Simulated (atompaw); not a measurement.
potassium: PAW (atompaw) pseudisation with PBE, scalar-relativistic reference atom.

- Element: potassium
- Generator: atompaw 4.2.0.5
- Type: PAW
- Functional: PBE
- Relativity: scalar-relativistic
- Frozen core: [Ar]
- Valence charge: 1
- Reference configuration: 3d0 4s0.5 4p0 (charge +0.5)
- Partial waves: 4s (bound): rc 3.00 bohr; 4s channel at 5.05 Ry: rc 3.00 bohr; 4p (bound, empty): rc 3.00 bohr; 4p channel at 0.65 Ry: rc 3.00 bohr; 3d (bound, empty): rc 3.00 bohr; 3d channel at 5.1 Ry: rc 3.00 bohr
- Local potential: vpsmatchnc scheme with l = 3 at 0 Ry, radius 2.70 bohr
- Core correction: smooth core density matched at 1.85 bohr
- Augmentation charge: sinc compensation charge, radius 2.85 bohr; PAW radius 3.00 bohr; waves and projectors: custom rrkj gramschmidtortho

All-electron outer shells of the reference configuration (PBE, scalar-relativistic, ld1.x):

```
shell  level (eV)  outermost node (bohr)  outermost maximum (bohr)
   3p      -21.62                   0.45                      1.15
   4s       -4.28                   1.58                      3.78
   4p       -2.39                   1.85                      5.11
   3d       -1.53                      –                      2.98
```

Task: Does the generator finish with these settings?

Result: No. atompaw 4.2.0.5 stopped with "atompaw: The overlap operator has at least one negative eigenvalue!": the overlap operator built from these waves and projectors is not positive definite.

Run time: the atompaw run behind this lasted 5.3 s of wall time on one thread (processor not recorded).
